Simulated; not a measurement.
Results of a calculation; reference values are marked as such.
Effect of the nuclear size on neutral roentgenium, [Rn] 5f14 6d10 7s1. Code: a radial shooting solver on a logarithmic mesh with Libxc functionals. Model: Dirac Kohn-Sham, exchange-only LDA, spin-unpolarised, spherical densities, finite nucleus; Fermi nuclear charge, rms radius 6.05 fm. The rms radius is varied about that value; shifts are against it.

| rms radius (fm) | total energy shift (eV) | density at nucleus (e/bohr^3) | 1s1/2 shift (meV) | 2s1/2 shift (meV) | 6s1/2 shift (meV) | 6p1/2 shift (meV) | 7s1/2 shift (meV) | 6d5/2 shift (meV) | 7p1/2 (empty) shift (meV) |
|---|---|---|---|---|---|---|---|---|---|
| 5.2715 | -589 | 3.607e+07 | -211000 | -44400 | -220 | -31.4 | -22.6 | 4.05 | -0.783 |
| 5.8162 | -179 | 3.3e+07 | -64100 | -13500 | -66.9 | -9.58 | -6.84 | 1.23 | -0.239 |
| 6.0522 | 0 | 3.183e+07 | 0.000 | 0.000 | 0.000 | 0.000 | 0.000 | 0.000 | 0.000 |
| 6.2398 | 143 | 3.096e+07 | 51100 | 10700 | 53.3 | 7.66 | 5.45 | -0.983 | 0.191 |
| 7.5592 | 1160 | 2.601e+07 | 415000 | 87000 | 431 | 62.5 | 44.1 | -7.98 | 1.56 |

Slopes of the eigenvalues against <r^2> in GHz/fm^2, as finite differences over the two radii next to the reference (eigenvalue slopes, not the field-shift constants of lines): 1s1/2 5450000, 2s1/2 1150000, 6s1/2 5690, 6p1/2 816, 7s1/2 582, 6d5/2 -105, 7p1/2 (empty) 20.3.

Run times: 5 timed runs behind this took 0.32 to 0.37 s of wall time each (median 0.32 s), on one thread of Intel Xeon Platinum 8259CL. The hosts were shared with other jobs.
